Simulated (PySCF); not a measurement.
The vertical singlet excitations below were computed for one of the candidates. Method: TDDFT CAM-B3LYP/def2-SVPD, vertical, gas phase, core orbitals frozen in the response in PySCF 2.14.0, density-fitted response routines. Geometries: GFN2-xTB, one conformer each.

| state | E (eV) | f |
| --- | --- | --- |
| S1 | 6.81 | 0.0084 |
| S2 | 7.25 | 0.032 |
| S3 | 7.31 | 0.013 |
| S4 | 7.63 | 0.039 |
| S5 | 7.73 | 0.049 |
| S6 | 7.81 | 0.0033 |
| S7 | 7.92 | 0.0002 |
| S8 | 8.35 | 0.015 |

Question: Which candidate is it? All have the formula C3H8OSi.
A. `CCC(=O)[SiH3]`
B. `C=C(C)O[SiH3]`
C. `O[SiH]1CCC1`

Answer: C. Its S1, at 6.81 eV, is the highest among the candidates; the nearest of the others has S1 at 6.26 eV. S1 is HOMO→LUMO (83%). Löwdin shares by element: HOMO carbon 52% or more, silicon 19%, oxygen 12% (atoms not listed hold the other 18%); LUMO oxygen 31%, silicon 29%, hydrogen 22% or more (atoms not listed hold the other 19%). At the same level the other candidates give, for their lowest levels:
- `C=C(C)O[SiH3]`: 6.26 eV (f 0.009); 6.99 eV (f 0.285); 7.10 eV (f 0.014); 7.30 eV (f 0.000); 7.48 eV (f 0.001); T1 4.45 eV; HOMO -8.19, LUMO 1.09 eV
- `CCC(=O)[SiH3]`: 3.50 eV (f 0.001); 6.43 eV (f 0.001); 7.01 eV (f 0.085); 7.19 eV (f 0.090); 7.38 eV (f 0.036); T1 2.86 eV; HOMO -8.27, LUMO -0.03 eV

Shape of the structure used: `[OH:1][SiH:2]1[CH2:3][CH2:4][CH2:5]1`: H–O1–Si2–C3 46°.
Triplets come from the Tamm–Dancoff approximation.

Time and hardware: 3 timed runs behind this (TDDFT CAM-B3LYP/def2-SVPD; inputs of 13 atoms) took 27 to 63 s of wall time each, on one thread of Arm Neoverse V2 or Intel Xeon at 2.5 GHz. The hosts were shared with other jobs.
